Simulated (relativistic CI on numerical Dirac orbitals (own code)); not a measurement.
# Inner-shell lines of Pa60+

Calculated at this level of theory: Dirac-Coulomb-Breit CI, separate exchange-only KLI orbitals for each configuration, model QED (radiative potential, 1s self-energy scaled to tabulated hydrogen-like ionisation energies), unscaled Slater integrals (own radial code, finite nucleus).

Configurations in the expansion (outside the closed core 1s2 2s2 3s2 3p6 3d10): 2p6 4s2 4p, 2p5 4s2 4p 4d, 2p5 4s2 4p 5s, 2p5 4s2 4p 5d, 2p6 4s 4p2, 2p5 4s 4p2 5s. Levels of other configurations are missing.

The table holds the strongest lines. The upper levels have an inner-shell vacancy. Auger decay, open to those above the ionisation limit, is not computed, and radiative decays to configurations outside the model are missing too. Absolute energies can be off by a few tenths of a per cent, so close lines can change order. LS names give the leading component, which can be well under half, for lower levels too. Brackets number the levels in order of energy.

```
   λ (Å)                       Upper                   Lower   A (s⁻¹)  gA (s⁻¹)
0.740546   2p5 4s2 4p 4d 2D_5/2 [45]  2p6 4s2 4p 2P°_3/2 [3]  1.13e+15  6.78e+15
0.740545   2p5 4s2 4p 4d 2P_1/2 [24]  2p6 4s2 4p 2P°_1/2 [1]  1.57e+15  3.14e+15
0.740438   2p5 4s2 4p 4d 2D_3/2 [25]  2p6 4s2 4p 2P°_1/2 [1]  1.54e+15  6.15e+15
0.740043   2p5 4s2 4p 4d 2D_5/2 [49]  2p6 4s2 4p 2P°_3/2 [3]  2.74e+14  1.64e+15
0.739974   2p5 4s2 4p 4d 2P_3/2 [50]  2p6 4s2 4p 2P°_3/2 [3]  1.04e+15  4.17e+15
0.739885   2p5 4s2 4p 4d 2S_1/2 [51]  2p6 4s2 4p 2P°_3/2 [3]  1.20e+15  2.41e+15
0.684575   2p5 4s2 4p 5d 2P_1/2 [81]  2p6 4s2 4p 2P°_1/2 [1]  7.21e+14  1.44e+15
 0.68456   2p5 4s2 4p 5d 2D_3/2 [82]  2p6 4s2 4p 2P°_1/2 [1]  7.22e+14  2.89e+15
0.684413  2p5 4s2 4p 5d 2D_5/2 [129]  2p6 4s2 4p 2P°_3/2 [3]  3.56e+14  2.14e+15
0.684364  2p5 4s2 4p 5d 2P_3/2 [131]  2p6 4s2 4p 2P°_3/2 [3]  6.29e+14  2.52e+15
0.684281  2p5 4s2 4p 5d 2D_5/2 [132]  2p6 4s2 4p 2P°_3/2 [3]  2.27e+14  1.36e+15
0.684268  2p5 4s2 4p 5d 2S_1/2 [134]  2p6 4s2 4p 2P°_3/2 [3]  6.61e+14  1.32e+15
0.611758  2p5 4s2 4p 4d 2D_3/2 [156]  2p6 4s2 4p 2P°_1/2 [1]  1.06e+15  4.25e+15
0.611383  2p5 4s2 4p 4d 4D_3/2 [167]  2p6 4s2 4p 2P°_3/2 [3]  8.60e+14  3.44e+15
0.611299  2p5 4s2 4p 4d 4P_1/2 [168]  2p6 4s2 4p 2P°_3/2 [3]  1.07e+15  2.15e+15
0.611286  2p5 4s2 4p 4d 2D_5/2 [169]  2p6 4s2 4p 2P°_3/2 [3]  1.03e+15  6.16e+15
0.611276  2p5 4s2 4p 4d 2P_1/2 [157]  2p6 4s2 4p 2P°_1/2 [1]  1.09e+15  2.18e+15
0.571938  2p5 4s2 4p 5d 2D_3/2 [189]  2p6 4s2 4p 2P°_1/2 [1]  3.01e+14  1.21e+15
 0.57173  2p5 4s2 4p 5d 2D_3/2 [215]  2p6 4s2 4p 2P°_3/2 [3]  3.84e+14  1.54e+15
0.571689  2p5 4s2 4p 5d 2D_5/2 [216]  2p6 4s2 4p 2P°_3/2 [3]  4.91e+14  2.95e+15
```

The calculation behind this needed 0.46 s (wall time) on one thread (processor not recorded).
